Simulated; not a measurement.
Er3+, configuration [Xe] 4f11.

Calculated with a radial shooting solver on a logarithmic mesh with Libxc functionals: scalar-relativistic Kohn-Sham, XLYP, spin-polarised, spherical densities, finite nucleus; open shells are filled with parallel spins first (spin-orbit coupling, left out, can overturn this in heavy ions); Fermi nuclear charge, rms radius 5.2516 fm.

Energy parts (Ry):
total: -26170.3134
kinetic: 28369.1012
electron-nucleus: -64063.5642
Hartree: 10080.8178
exchange-correlation: -556.6682

Orbitals (lengths in bohr, moments of r in powers of bohr):
| orbital | occ. | eigenvalue (Ry) | <1/r> | <r> | <r^2> |
|---|---|---|---|---|---|
| 1s up | 1 | -4219.201 | 77.55 | 0.02037 | 0.0005679 |
| 1s down | 1 | -4219.201 | 77.55 | 0.02037 | 0.0005679 |
| 2s up | 1 | -710.8703 | 18.05 | 0.08646 | 0.008834 |
| 2s down | 1 | -710.8678 | 18.05 | 0.08646 | 0.008834 |
| 2p up | 3 | -629.1119 | 16.68 | 0.07671 | 0.007186 |
| 2p down | 3 | -629.1101 | 16.68 | 0.07671 | 0.007186 |
| 3s up | 1 | -161.2364 | 6.656 | 0.2254 | 0.05806 |
| 3s down | 1 | -161.1392 | 6.659 | 0.2253 | 0.05802 |
| 3p up | 3 | -136.3607 | 6.218 | 0.2246 | 0.05845 |
| 3p down | 3 | -136.2636 | 6.221 | 0.2245 | 0.05840 |
| 3d up | 5 | -105.1830 | 5.894 | 0.2038 | 0.04877 |
| 3d down | 5 | -105.1088 | 5.897 | 0.2037 | 0.04871 |
| 4s up | 1 | -33.84629 | 2.814 | 0.5077 | 0.2910 |
| 4s down | 1 | -33.63858 | 2.813 | 0.5078 | 0.2911 |
| 4p up | 3 | -25.65374 | 2.576 | 0.5383 | 0.3297 |
| 4p down | 3 | -25.44994 | 2.574 | 0.5385 | 0.3299 |
| 4d up | 5 | -14.67375 | 2.277 | 0.5818 | 0.3929 |
| 4d down | 5 | -14.47485 | 2.275 | 0.5825 | 0.3939 |
| 4f up | 7 | -2.67373 | 1.715 | 0.7610 | 0.7525 |
| 4f down | 4 | -2.49730 | 1.696 | 0.7759 | 0.7899 |
| 5s up | 1 | -6.05666 | 1.083 | 1.225 | 1.687 |
| 5s down | 1 | -5.96514 | 1.075 | 1.233 | 1.708 |
| 5p up | 3 | -4.09011 | 0.9125 | 1.430 | 2.318 |
| 5p down | 3 | -4.02403 | 0.9036 | 1.442 | 2.357 |

The highest occupied level is 4f down at -33.977 eV. The spin density at the nucleus is 0.607 e/bohr^3 (1s 0.006, 2s -0.686, 3s -9.694, 4s 2.569, 5s 8.412). For comparison, the ionisation energy in NIST's Atomic Spectra Database is 42.42 eV (semi-empirical). In exact Kohn-Sham theory the highest level is minus the ionisation energy, but local and semilocal functionals leave it too shallow, through self-interaction and a potential that decays too fast; potentials with the right tail come closer.

The calculation behind this took 0.31 s of wall time on one thread (processor not recorded).
